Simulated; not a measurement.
Results of a calculation; reference values are marked as such.
Sr+, configuration [Kr] 5p1 (not the ground configuration).

Code: a radial shooting solver on a logarithmic mesh with Libxc functionals. Model: scalar-relativistic Kohn-Sham, PBE, spin-polarised, spherical densities, finite nucleus; open shells are filled with parallel spins first (spin-orbit coupling, left out, can overturn this in heavy ions); Fermi nuclear charge, rms radius 4.224 fm.

Energy parts (eV):
| part | energy |
|---|---|
| total | -86508.895 |
| kinetic | 88712.077 |
| electron-nucleus | -208062.664 |
| Hartree | 35692.004 |
| exchange-correlation | -2850.311 |

Orbitals (lengths in bohr, moments of r in powers of bohr):
| orbital | occ. | eigenvalue (eV) | <r^2> | <r^4> | <r> |
|---|---|---|---|---|---|
| 1s up | 1 | -15944.72 | 0.002067 | 0.00001103 | 0.03916 |
| 1s down | 1 | -15944.72 | 0.002067 | 0.00001103 | 0.03916 |
| 2s up | 1 | -2165.650 | 0.03507 | 0.002122 | 0.1725 |
| 2s down | 1 | -2165.645 | 0.03507 | 0.002122 | 0.1725 |
| 2p up | 3 | -1925.155 | 0.02766 | 0.001528 | 0.1504 |
| 2p down | 3 | -1925.146 | 0.02766 | 0.001528 | 0.1504 |
| 3s up | 1 | -341.4269 | 0.2779 | 0.1212 | 0.4920 |
| 3s down | 1 | -341.4163 | 0.2779 | 0.1212 | 0.4920 |
| 3p up | 3 | -263.8068 | 0.2901 | 0.1399 | 0.4985 |
| 3p down | 3 | -263.7948 | 0.2901 | 0.1399 | 0.4985 |
| 3d up | 5 | -135.6671 | 0.3027 | 0.1872 | 0.4983 |
| 3d down | 5 | -135.6535 | 0.3026 | 0.1871 | 0.4982 |
| 4s up | 1 | -48.4704 | 2.083 | 6.693 | 1.354 |
| 4s down | 1 | -48.4032 | 2.081 | 6.669 | 1.354 |
| 4p up | 3 | -30.3224 | 2.786 | 12.66 | 1.556 |
| 4p down | 3 | -30.2382 | 2.775 | 12.52 | 1.554 |
| 5s up | 0 | -9.2336 | 17.16 | 437.1 | 3.907 |
| 4d up | 0 | -7.7841 | 9.329 | 175.2 | 2.760 |
| 4d down | 0 | -7.4459 | 8.131 | 126.3 | 2.599 |
| 5p up | 1 | -6.3238 | 25.77 | 980.0 | 4.796 |

The highest occupied level is 5p up at -6.324 eV. The configuration is held as typed, so some empty levels lie below it. The density falls to 0.001 e/bohr^3 at r = 4.68 bohr. Summed over all electrons, <r^2> = 52.19 bohr^2, which gives a Langevin (diamagnetic) susceptibility term of -41.3 x 10^-6 cm^3/mol.

Cost: the run behind this took 0.24 s of wall time on one thread (processor not recorded).
